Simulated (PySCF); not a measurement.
²⁹Si chemical shifts

- geometry from GFN2-xTB
- NMR shieldings at PBE0/pcSseg-1/GIAO
- run in PySCF
- gas phase, no relativistic terms, fast rotation and ring inversion assumed for equivalent nuclei, one computed conformer

Shieldings were converted by a linear fit to measured shifts: ²⁹Si (scatter 8.9 ppm rms, 25.8 ppm with the 6 outliers that the fit left out vs TMS, solution or neat liquid). A few per cent of atoms miss by over 2 rms, more outside the fitted compound classes.

Q: Give the ²⁹Si shifts of `O[Si]1(O[SiH3])SCSCS1`, `C=C(C)CCO[Si@H](N)[SiH3]`, `CO[Si@H](N[SiH3])C1CCC1`, `Cl[C@@H]1C[SiH2][SiH2][SiH2]1`, `Cc1cncn1[SiH3]`, `CC(=O)N(C)CC([SiH3])[SiH3]`.

A: 
```json
{"compound": "[OH:1][Si:2]1([O:3][SiH3:4])[S:5][CH2:6][S:7][CH2:8][S:9]1", "environment": "Si2: silicon bonded to 2 O, 2 S, in a 6-membered ring", "δ (ppm)": "-28.8"}
{"compound": "[OH:1][Si:2]1([O:3][SiH3:4])[S:5][CH2:6][S:7][CH2:8][S:9]1", "environment": "Si4: silicon bonded to O, 3 H", "δ (ppm)": "-38.3"}
{"compound": "[CH2:1]=[C:2]([CH3:3])[CH2:4][CH2:5][O:6][Si@H:7]([NH2:8])[SiH3:9]", "environment": "Si7: silicon bonded to N, O, Si, H", "δ (ppm)": "-24.1"}
{"compound": "[CH2:1]=[C:2]([CH3:3])[CH2:4][CH2:5][O:6][Si@H:7]([NH2:8])[SiH3:9]", "environment": "Si9: silicon bonded to Si, 3 H", "δ (ppm)": "-113.7"}
{"compound": "[CH3:1][O:2][Si@H:3]([NH:4][SiH3:5])[CH:6]1[CH2:7][CH2:8][CH2:9]1", "environment": "Si3: silicon bonded to C, N, O, H", "δ (ppm)": "-20.2"}
{"compound": "[CH3:1][O:2][Si@H:3]([NH:4][SiH3:5])[CH:6]1[CH2:7][CH2:8][CH2:9]1", "environment": "Si5: silicon bonded to N, 3 H", "δ (ppm)": "-56.3"}
{"compound": "[Cl:1][C@@H:2]1[CH2:3][SiH2:4][SiH2:5][SiH2:6]1", "environment": "Si6: silicon bonded to C, Si, 2 H, in a 5-membered ring", "δ (ppm)": "-50.1"}
{"compound": "[Cl:1][C@@H:2]1[CH2:3][SiH2:4][SiH2:5][SiH2:6]1", "environment": "Si4: silicon bonded to C, Si, 2 H, in a 5-membered ring", "δ (ppm)": "-62.0"}
{"compound": "[Cl:1][C@@H:2]1[CH2:3][SiH2:4][SiH2:5][SiH2:6]1", "environment": "Si5: silicon bonded to 2 Si, 2 H, in a 5-membered ring", "δ (ppm)": "-111.9"}
{"compound": "Cc1cncn1[SiH3]", "environment": "silicon bonded to N, 3 H", "δ (ppm)": "-55.2"}
{"compound": "CC(=O)N(C)CC([SiH3])[SiH3]", "environment": "silicon bonded to C, 3 H (×2)", "δ (ppm)": "-68.0"}
```

Q: Match the shifts -26.4, -40.9, -49.5, -58.9, -68.5 ppm to `CC#CC1[SiH2]C[SiH2]1`, `Cc1ccn([SiH3])n1`, `[SiH3]C[C@@]12C=C[C@@]3(Cl)C[C@@H]1[C@@H]23`, `N#Cc1cccc(O[SiH3])c1`, `[SiH3]Cc1ccccn1`.

A: -26.4: CC#CC1[SiH2]C[SiH2]1 (silicon bonded to 2 C, 2 H, in a 4-membered ring); -40.9: N#Cc1cccc(O[SiH3])c1 (silicon bonded to O, 3 H); -49.5: Cc1ccn([SiH3])n1 (silicon bonded to N, 3 H); -58.9: [SiH3]Cc1ccccn1 (silicon bonded to C, 3 H); -68.5: [SiH3]C[C@@]12C=C[C@@]3(Cl)C[C@@H]1[C@@H]23 (silicon bonded to C, 3 H).

Run times: 11 timed runs behind this (PBE0/pcSseg-1 NMR shielding; inputs of 15 to 24 atoms) took 13 s to 3.6 min of wall time each (median 39 s), on one thread of various AMD EPYC, Arm Neoverse and Intel Xeon processors (where recorded). Some hosts were shared with other jobs, which can slow a run.
